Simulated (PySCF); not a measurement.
**How methods differ on the ionisation energy of At⁺**

At⁺ [Xe] 4f14 5d10 6s2 6p4 (3P) → At²⁺ [Xe] 4f14 5d10 6s2 6p3 (4S), as a difference of total energies. Calculation: PySCF 2.14, in aug-cc-pwCVTZ-DK3 (11s10p8d5f1g, 125 functions); the spin-free X2C one-electron Hamiltonian (Gaussian nucleus). Correlated levels: valence: [Xe] 4f14 5d10 frozen; valence and next inner shell: [Kr] 4d10 4f14 frozen. The calculations carry no spin-orbit coupling.

```csv
method,ionisation energy (eV)
UHF,16.658
PBE,17.744
PBE0,17.746
r2SCAN,17.686
MP2 (valence),17.311
SCS-MP2 (valence),17.379
MP2 (valence and next inner shell),17.543
```

**Question.** Estimate what LDA gives.

**Answer.** 18.094 eV, closest to PBE0 among the rows shown.

**Question.** Estimate what SCS-MP2 (valence and next inner shell) gives.

**Answer.** 17.532 eV, closest to MP2 (valence and next inner shell) among the rows shown.

Spin-orbit coupling is strong in these open shells (close to jj coupling). The scalar numbers leave it out and a first-order estimate fails, so it can dominate the gap to the real levels.

Errors of the correlated levels include the incompleteness of this basis and the frozen core.

For comparison: 17.88 ± 0.02 eV (semi-empirical (NIST evaluation); NIST Atomic Spectra Database, ionization energies).
